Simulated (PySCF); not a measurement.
C4H7O (SMILES C[CH]C(C)=O), doublet, at a GFN2-xTB geometry; PySCF with M06L/6-31G.

A correct input:

Input for PySCF:
```python
from pyscf import gto, scf, dft

mol = gto.M(
    atom='''
C    -1.98606156    0.38777513   -0.02319402
C    -0.63409118    0.43769205    0.54985105
C     0.48260492   -0.15837745   -0.10825148
C     1.81371040   -0.02607270    0.60358398
O     0.37954257   -0.74434792   -1.18547737
H    -1.96593829   -0.14902495   -0.96898695
H    -2.37617628    1.39690193   -0.18006052
H    -2.67898810   -0.10345583    0.66504900
H    -0.48396581    0.93925237    1.49408330
H     1.75744172   -0.48877297    1.58687357
H     2.59133250   -0.51130391    0.02076336
H     2.06297815    1.02508457    0.73416001
''',
    basis='6-31g',
    spin=1,
    verbose=4,
)

mf = dft.UKS(mol)
mf.xc = 'm06l'
mf.kernel()
mf.analyze()
```

It converges to -231.72336 Eh.

Edit:
```diff
-H     1.75744172   -0.48877297    1.58687357
+H     1.79682980   -0.16488278    0.89857086
```

Question: What happens when this is run?

Answer: Atom 10 was placed far too close to atom 4. The run ends without an error, but with the wrong result: -228.79300 Eh against -231.72336 Eh for the correct input (2.93 Eh). Signs: nuclear repulsion 175.85 Eh in place of 167.89 Eh.

Edit:
```diff
     basis='6-31g',
-    spin=1,
+    spin=2,
 )
```

Question: Predict the outcome of the edited job.

Answer: spin was given the multiplicity 2S+1, but PySCF reads 2S. The program stops before any SCF cycle: `RuntimeError: Electron number 39 and spin 2 are not consistent`.

Edit:
```diff
 mf.xc = 'm06l'
+mf.max_cycle = 4
 mf.kernel()
```

Question: What happens when this is run?

Answer: max_cycle is too small for the SCF. The run doesn't converge: `SCF not converged.`.

Edit:
```diff
 mf.xc = 'm06l'
-mf.kernel()
-mf.analyze()
+mf.kernel
+print('E =', mf.e_tot)
```

Question: What happens when this is run?

Answer: mf.kernel was named but not called. No SCF is run; the script ends without an error and prints an energy of 0.
